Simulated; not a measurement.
Molecular dynamics of CH4BFO

The input (input.yaml):

```yaml
crystal:
  periodic: [false, false, false]
  atoms:
    - { symbol: C, position_ang: [0.099165, 0.732115, 0.184967] }
    - { symbol: O, position_ang: [-0.99739, -0.21579, -0.517989] }
    - { symbol: B, position_ang: [0.14811, -0.912594, 0.07093] }
    - { symbol: F, position_ang: [1.057561, -1.42716, -0.81449] }
    - { symbol: H, position_ang: [-0.248136, 1.206154, 1.099453] }
    - { symbol: H, position_ang: [-0.758875, 0.97583, -0.685686] }
    - { symbol: H, position_ang: [0.887389, 1.086982, -0.48613] }
    - { symbol: H, position_ang: [-0.095824, -1.502537, 1.093045] }
basis:
  gaussian: { orbitals: cc-pVDZ }
hamiltonian:
  xc: pbe0
md:
  timestep: 0.5
  n_steps: 200
  ensemble: nve
  temperature: 100.0
  initial_velocities: maxwell_boltzmann
  seed: 10894
```

Run as:

```bash
$ dft run input.yaml --threads 1 --pin off --max-ram 2048MiB --backend cpu --events-out ev --progress --plain --runs-dir out
```

It starts at the highest image of a converged band. Of that band: The profile has 2 maxima (images 3, 5) with wells between them (image 4): this band takes more than one step, which may be the mechanism or a detour left from its start path. Neighbouring images differ by up to 3.0 eV, so the band resolves the path poorly. A vibrational analysis at the climbing image gives one clearly imaginary mode, 1488i cm⁻¹: a first-order saddle point.

Output, in part (one step line in 7, the closing report, with atoms numbered from 0):

```
md step     0: t =     0.00 fs  T =   100.0 K  F+E_penalty+E_count = -6534.28763334 eV  E_kin = 0.077556 eV  conserved = -6534.21007734 eV  (25 SCF iters)
md step     7: t =     3.50 fs  T =    60.4 K  F+E_penalty+E_count = -6534.25677638 eV  E_kin = 0.046863 eV  conserved = -6534.20991368 eV  (23 SCF iters)
md step    14: t =     7.00 fs  T =    24.6 K  F+E_penalty+E_count = -6534.22891550 eV  E_kin = 0.019067 eV  conserved = -6534.20984823 eV  (24 SCF iters)
md step    21: t =    10.50 fs  T =    73.4 K  F+E_penalty+E_count = -6534.26679012 eV  E_kin = 0.056938 eV  conserved = -6534.20985252 eV  (25 SCF iters)
md step    28: t =    14.00 fs  T =   287.4 K  F+E_penalty+E_count = -6534.43234801 eV  E_kin = 0.222909 eV  conserved = -6534.20943915 eV  (24 SCF iters)
md step    35: t =    17.50 fs  T =   997.0 K  F+E_penalty+E_count = -6534.98273133 eV  E_kin = 0.773206 eV  conserved = -6534.20952495 eV  (25 SCF iters)
md step    42: t =    21.00 fs  T =  1948.2 K  F+E_penalty+E_count = -6535.72378931 eV  E_kin = 1.510907 eV  conserved = -6534.21288203 eV  (24 SCF iters)
md step    49: t =    24.50 fs  T =  1760.3 K  F+E_penalty+E_count = -6535.57639678 eV  E_kin = 1.365199 eV  conserved = -6534.21119806 eV  (24 SCF iters)
md step    56: t =    28.00 fs  T =  1476.6 K  F+E_penalty+E_count = -6535.35486044 eV  E_kin = 1.145215 eV  conserved = -6534.20964550 eV  (25 SCF iters)
md step    63: t =    31.50 fs  T =  1643.9 K  F+E_penalty+E_count = -6535.48629109 eV  E_kin = 1.274965 eV  conserved = -6534.21132575 eV  (24 SCF iters)
md step    70: t =    35.00 fs  T =  1628.3 K  F+E_penalty+E_count = -6535.47449400 eV  E_kin = 1.262815 eV  conserved = -6534.21167906 eV  (24 SCF iters)
md step    77: t =    38.50 fs  T =  1092.2 K  F+E_penalty+E_count = -6535.05689904 eV  E_kin = 0.847087 eV  conserved = -6534.20981176 eV  (24 SCF iters)
md step    84: t =    42.00 fs  T =  1343.8 K  F+E_penalty+E_count = -6535.25302425 eV  E_kin = 1.042199 eV  conserved = -6534.21082551 eV  (24 SCF iters)
md step    91: t =    45.50 fs  T =  1990.8 K  F+E_penalty+E_count = -6535.75518621 eV  E_kin = 1.543964 eV  conserved = -6534.21122221 eV  (25 SCF iters)
md step    98: t =    49.00 fs  T =  2134.5 K  F+E_penalty+E_count = -6535.86720063 eV  E_kin = 1.655436 eV  conserved = -6534.21176451 eV  (24 SCF iters)
md step   105: t =    52.50 fs  T =  1614.2 K  F+E_penalty+E_count = -6535.46214280 eV  E_kin = 1.251910 eV  conserved = -6534.21023254 eV  (24 SCF iters)
md step   112: t =    56.00 fs  T =  1576.8 K  F+E_penalty+E_count = -6535.43265817 eV  E_kin = 1.222898 eV  conserved = -6534.20976008 eV  (24 SCF iters)
md step   119: t =    59.50 fs  T =  2121.6 K  F+E_penalty+E_count = -6535.85727245 eV  E_kin = 1.645455 eV  conserved = -6534.21181727 eV  (24 SCF iters)
md step   126: t =    63.00 fs  T =  1700.4 K  F+E_penalty+E_count = -6535.52973605 eV  E_kin = 1.318765 eV  conserved = -6534.21097075 eV  (25 SCF iters)
md step   133: t =    66.50 fs  T =  1053.5 K  F+E_penalty+E_count = -6535.02665547 eV  E_kin = 0.817065 eV  conserved = -6534.20959007 eV  (24 SCF iters)
md step   140: t =    70.00 fs  T =  1285.9 K  F+E_penalty+E_count = -6535.20797505 eV  E_kin = 0.997262 eV  conserved = -6534.21071308 eV  (24 SCF iters)
md step   147: t =    73.50 fs  T =  1774.1 K  F+E_penalty+E_count = -6535.58767322 eV  E_kin = 1.375883 eV  conserved = -6534.21178998 eV  (25 SCF iters)
md step   154: t =    77.00 fs  T =  1674.4 K  F+E_penalty+E_count = -6535.50872442 eV  E_kin = 1.298598 eV  conserved = -6534.21012684 eV  (24 SCF iters)
md step   161: t =    80.50 fs  T =  1602.7 K  F+E_penalty+E_count = -6535.45333729 eV  E_kin = 1.243014 eV  conserved = -6534.21032334 eV  (24 SCF iters)
md step   168: t =    84.00 fs  T =  1940.6 K  F+E_penalty+E_count = -6535.71672698 eV  E_kin = 1.505064 eV  conserved = -6534.21166249 eV  (24 SCF iters)
md step   175: t =    87.50 fs  T =  1733.3 K  F+E_penalty+E_count = -6535.55557305 eV  E_kin = 1.344256 eV  conserved = -6534.21131690 eV  (24 SCF iters)
md step   182: t =    91.00 fs  T =  1264.4 K  F+E_penalty+E_count = -6535.19109542 eV  E_kin = 0.980618 eV  conserved = -6534.21047714 eV  (24 SCF iters)
md step   189: t =    94.50 fs  T =  1479.6 K  F+E_penalty+E_count = -6535.35759948 eV  E_kin = 1.147524 eV  conserved = -6534.21007578 eV  (24 SCF iters)
md step   196: t =    98.00 fs  T =  1758.6 K  F+E_penalty+E_count = -6535.57564456 eV  E_kin = 1.363900 eV  conserved = -6534.21174444 eV  (24 SCF iters)
md step   200: t =   100.00 fs  T =  1564.4 K  F+E_penalty+E_count = -6535.42377173 eV  E_kin = 1.213314 eV  conserved = -6534.21045723 eV  (25 SCF iters)
Total energy: -6535.42379366 eV, -240.1723945478 hartree
Atom 0 at    -0.265731     0.263888     0.326505 Å, force    -2.897232     2.337990    -1.654008 eV/Å
Atom 1 at    -1.284228     0.455893    -0.781716 Å, force     0.446248     0.002137     1.176384 eV/Å
Atom 2 at     0.840380    -0.731876     0.040985 Å, force     2.951316    -1.099218     1.194808 eV/Å
Atom 3 at     1.144936    -1.807766    -0.704094 Å, force    -1.402688     0.544844    -0.678696 eV/Å
Atom 4 at    -0.696812    -0.197396     1.347756 Å, force     0.469787     1.283434    -1.681688 eV/Å
Atom 5 at    -1.598724     1.400141    -0.864933 Å, force     0.806081    -1.445211     0.750010 eV/Å
Atom 6 at     0.142785     1.349876     0.431346 Å, force    -0.102212    -2.008013     0.757782 eV/Å
Atom 7 at     1.767115    -0.632458     0.846303 Å, force    -0.271301     0.384038     0.135408 eV/Å
Dipole moment:    -0.094550     0.483109     0.233824 e Å
```

All steps were run. The conserved energy stayed within 0.37 meV per atom of its start (net change -0.048 meV per atom), so the integration is sound. The kinetic energy rose, since the run started high on the potential surface and went downhill. A run of 0.1 ps of so small a system gives no equilibrium averages. The orbitals stay closed-shell, which can raise the energy where a bond breaks towards radicals; this wasn't checked here.

Between its relaxed ends the band would form C1–B3, O2–H6 and break C1–H6, O2–B3. These pairs go: C1–B3 1.65 → 1.52 Å, O2–H6 1.23 → 1.00 Å, C1–H6 1.25 → 2.12 Å, O2–B3 1.46 → 2.57 Å. In the last frame they stand as after the step (other bonds may differ from the relaxed reactants and products). It ends as one piece, CH4BFO. Pairs count as bonded within 1.25 times the sum of covalent radii (0.12 Å more for H–H).

Last frame:

```xyz
8
Properties=species:S:1:pos:R:3
C -0.266 0.264 0.327
O -1.284 0.456 -0.782
B 0.840 -0.732 0.041
F 1.145 -1.808 -0.704
H -0.697 -0.197 1.348
H -1.599 1.400 -0.865
H 0.143 1.350 0.431
H 1.767 -0.632 0.846
```

Time of the run: 12 min on 1 thread of Arm Neoverse N1, with other jobs on the host, peak memory 0.14 GiB.
